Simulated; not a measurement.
The gradient vanishes at this geometry of TaCl5.

```xyz
6

Ta     0.0000     0.0000     0.0000
Cl     1.6090    -0.5697     1.5734
Cl    -1.6095     0.5695    -1.5730
Cl     0.2508     2.1962     0.5386
Cl     1.2784    -0.9212    -1.6412
Cl    -1.5288    -1.2748     1.1022
```
Charge 0, spin multiplicity 1.

### Question
Minimum or saddle, according to PBE0/def2-TZVP with def2 ECPs, unrestricted as run?

### Answer
Minimum. Vibrational wavenumbers (cm⁻¹): 61, 61, 138, 139, 165, 184, 184, 335, 372, 408, 408, 409. No other multiplicity that converged ends lower. At this point <S²> = 0.00. Spin–orbit coupling is left out, which matters for heavy atoms.
